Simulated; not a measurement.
All-electron atom: the actinium ion Ac+ in [Rn] 6d1 7s1 (not the ground configuration).

Calculated with a radial shooting solver on a logarithmic mesh with Libxc functionals: scalar-relativistic Kohn-Sham, PBEsol, spin-polarised, spherical densities, point nucleus; open shells are filled with parallel spins first (spin-orbit coupling, left out, can overturn this in heavy ions).

Energy parts (Ry):
| part | energy |
|---|---|
| total | -51394.4688 |
| kinetic | 59713.6614 |
| electron-nucleus | -129464.1751 |
| Hartree | 19232.5924 |
| exchange-correlation | -876.5475 |

Orbitals (lengths in bohr, moments of r in powers of bohr; <r^-3> diverges for s and p1/2; r(max) is where P^2 peaks):
[
 {"orbital": "1s up", "occ.": "1", "eigenvalue (Ry)": "-7871.365", "<r^4>": "2.327e-07", "r(max)": "0.008605", "<r^-3>": "-", "<1/r>": "116.0"},
 {"orbital": "1s down", "occ.": "1", "eigenvalue (Ry)": "-7871.365", "<r^4>": "2.327e-07", "r(max)": "0.008605", "<r^-3>": "-", "<1/r>": "116.0"},
 {"orbital": "2s up", "occ.": "1", "eigenvalue (Ry)": "-1453.474", "<r^4>": "0.00003240", "r(max)": "0.05077", "<r^-3>": "-", "<1/r>": "27.30"},
 {"orbital": "2s down", "occ.": "1", "eigenvalue (Ry)": "-1453.473", "<r^4>": "0.00003240", "r(max)": "0.05077", "<r^-3>": "-", "<1/r>": "27.30"},
 {"orbital": "2p up", "occ.": "3", "eigenvalue (Ry)": "-1220.164", "<r^4>": "0.00002866", "r(max)": "0.04303", "<r^-3>": "41320", "<1/r>": "23.15"},
 {"orbital": "2p down", "occ.": "3", "eigenvalue (Ry)": "-1220.163", "<r^4>": "0.00002866", "r(max)": "0.04303", "<r^-3>": "41320", "<1/r>": "23.15"},
 {"orbital": "3s up", "occ.": "1", "eigenvalue (Ry)": "-362.7546", "<r^4>": "0.001148", "r(max)": "0.1435", "<r^-3>": "-", "<1/r>": "10.08"},
 {"orbital": "3s down", "occ.": "1", "eigenvalue (Ry)": "-362.7539", "<r^4>": "0.001148", "r(max)": "0.1435", "<r^-3>": "-", "<1/r>": "10.08"},
 {"orbital": "3p up", "occ.": "3", "eigenvalue (Ry)": "-297.4529", "<r^4>": "0.001340", "r(max)": "0.1455", "<r^-3>": "9893", "<1/r>": "8.907"},
 {"orbital": "3p down", "occ.": "3", "eigenvalue (Ry)": "-297.4522", "<r^4>": "0.001340", "r(max)": "0.1455", "<r^-3>": "9893", "<1/r>": "8.907"},
 {"orbital": "3d up", "occ.": "5", "eigenvalue (Ry)": "-238.0320", "<r^4>": "0.001032", "r(max)": "0.1188", "<r^-3>": "1131", "<1/r>": "8.296"},
 {"orbital": "3d down", "occ.": "5", "eigenvalue (Ry)": "-238.0310", "<r^4>": "0.001032", "r(max)": "0.1188", "<r^-3>": "1131", "<1/r>": "8.296"},
 {"orbital": "4s up", "occ.": "1", "eigenvalue (Ry)": "-90.42512", "<r^4>": "0.02371", "r(max)": "0.3203", "<r^-3>": "-", "<1/r>": "4.385"},
 {"orbital": "4s down", "occ.": "1", "eigenvalue (Ry)": "-90.42391", "<r^4>": "0.02371", "r(max)": "0.3203", "<r^-3>": "-", "<1/r>": "4.385"},
 {"orbital": "4p up", "occ.": "3", "eigenvalue (Ry)": "-69.07624", "<r^4>": "0.03257", "r(max)": "0.3410", "<r^-3>": "2552", "<1/r>": "3.883"},
 {"orbital": "4p down", "occ.": "3", "eigenvalue (Ry)": "-69.07501", "<r^4>": "0.03257", "r(max)": "0.3410", "<r^-3>": "2552", "<1/r>": "3.883"},
 {"orbital": "4d up", "occ.": "5", "eigenvalue (Ry)": "-46.65772", "<r^4>": "0.04162", "r(max)": "0.3446", "<r^-3>": "263.8", "<1/r>": "3.506"},
 {"orbital": "4d down", "occ.": "5", "eigenvalue (Ry)": "-46.65630", "<r^4>": "0.04161", "r(max)": "0.3446", "<r^-3>": "263.8", "<1/r>": "3.506"},
 {"orbital": "4f up", "occ.": "7", "eigenvalue (Ry)": "-22.53251", "<r^4>": "0.05187", "r(max)": "0.3019", "<r^-3>": "57.68", "<1/r>": "3.154"},
 {"orbital": "4f down", "occ.": "7", "eigenvalue (Ry)": "-22.53099", "<r^4>": "0.05187", "r(max)": "0.3019", "<r^-3>": "57.68", "<1/r>": "3.154"},
 {"orbital": "5s up", "occ.": "1", "eigenvalue (Ry)": "-19.73790", "<r^4>": "0.4564", "r(max)": "0.6736", "<r^-3>": "-", "<1/r>": "1.945"},
 {"orbital": "5s down", "occ.": "1", "eigenvalue (Ry)": "-19.73416", "<r^4>": "0.4563", "r(max)": "0.6736", "<r^-3>": "-", "<1/r>": "1.945"},
 {"orbital": "5p up", "occ.": "3", "eigenvalue (Ry)": "-13.29234", "<r^4>": "0.7588", "r(max)": "0.7485", "<r^-3>": "572.9", "<1/r>": "1.680"},
 {"orbital": "5p down", "occ.": "3", "eigenvalue (Ry)": "-13.28847", "<r^4>": "0.7586", "r(max)": "0.7485", "<r^-3>": "572.9", "<1/r>": "1.680"},
 {"orbital": "5d up", "occ.": "5", "eigenvalue (Ry)": "-6.31254", "<r^4>": "1.690", "r(max)": "0.8571", "<r^-3>": "46.61", "<1/r>": "1.372"},
 {"orbital": "5d down", "occ.": "5", "eigenvalue (Ry)": "-6.30807", "<r^4>": "1.686", "r(max)": "0.8571", "<r^-3>": "46.63", "<1/r>": "1.372"},
 {"orbital": "6s up", "occ.": "1", "eigenvalue (Ry)": "-3.41696", "<r^4>": "11.82", "r(max)": "1.461", "<r^-3>": "-", "<1/r>": "0.8183"},
 {"orbital": "6s down", "occ.": "1", "eigenvalue (Ry)": "-3.40019", "<r^4>": "11.54", "r(max)": "1.460", "<r^-3>": "-", "<1/r>": "0.8216"},
 {"orbital": "6p up", "occ.": "3", "eigenvalue (Ry)": "-1.91594", "<r^4>": "29.06", "r(max)": "1.752", "<r^-3>": "88.26", "<1/r>": "0.6502"},
 {"orbital": "6p down", "occ.": "3", "eigenvalue (Ry)": "-1.88055", "<r^4>": "27.51", "r(max)": "1.744", "<r^-3>": "90.77", "<1/r>": "0.6578"},
 {"orbital": "7s up", "occ.": "1", "eigenvalue (Ry)": "-0.67494", "<r^4>": "431.4", "r(max)": "3.562", "<r^-3>": "-", "<1/r>": "0.3185"},
 {"orbital": "6d up", "occ.": "1", "eigenvalue (Ry)": "-0.58095", "<r^4>": "225.6", "r(max)": "2.603", "<r^-3>": "3.431", "<1/r>": "0.3971"},
 {"orbital": "7s down", "occ.": "0", "eigenvalue (Ry)": "-0.57733", "<r^4>": "433.1", "r(max)": "3.554", "<r^-3>": "-", "<1/r>": "0.3193"},
 {"orbital": "6d down", "occ.": "0", "eigenvalue (Ry)": "-0.49877", "<r^4>": "209.4", "r(max)": "2.526", "<r^-3>": "3.747", "<1/r>": "0.4084"}
]

The highest occupied level is 6d up at -7.904 eV. The density falls to 0.001 e/bohr^3 at r = 4.91 bohr. Summed over all electrons, <r^2> = 82.42 bohr^2, which gives a Langevin (diamagnetic) susceptibility term of -65.3 x 10^-6 cm^3/mol. Spin moment in Bohr magnetons: 2.

The calculation behind this needed 0.36 s of wall time on one thread of Arm Neoverse V2. The host was shared with other jobs.
